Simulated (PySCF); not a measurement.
Vertical ionisation from total energies

System: the amido-bridged dimer In2(μ-NH2)2Cl4 (H4Cl4In2N2), singlet, at a GFN2-xTB geometry (such geometries of metal compounds can be far from the true shape) (all electrons, no relativity). Level: CAMB3LYP/STO-3G in PySCF. Sums are taken with unrounded values, so a last digit can differ.

Total energies at one geometry, open shells unrestricted:

```tsv
state	E (Eh)
charge +0, multiplicity 1	-13301.69282
charge +1, multiplicity 2	-13301.37684
charge +0, multiplicity 3	-13301.40982
```

The neutral's highest filled level lies at -7.30 eV.

**Question.** Work out the vertical ionisation energy, the singlet-triplet gap and compare with the orbital energy.

**Answer.** IP = E(+1) - E(0) = 0.31598 Eh × 27.2114 eV/Eh = 8.60 eV. The triplet lies 0.28300 Eh = 7.70 eV above the singlet. The orbital estimate -ε(HOMO) = 7.30 eV lies 1.30 eV below this method's own energy difference; for the exact functional the two agree, and approximate functionals without full exact exchange at long range, CAMB3LYP among them, tend to put the level too high. All are values of this method in this basis, for the states on which the SCF converged; none is measured.
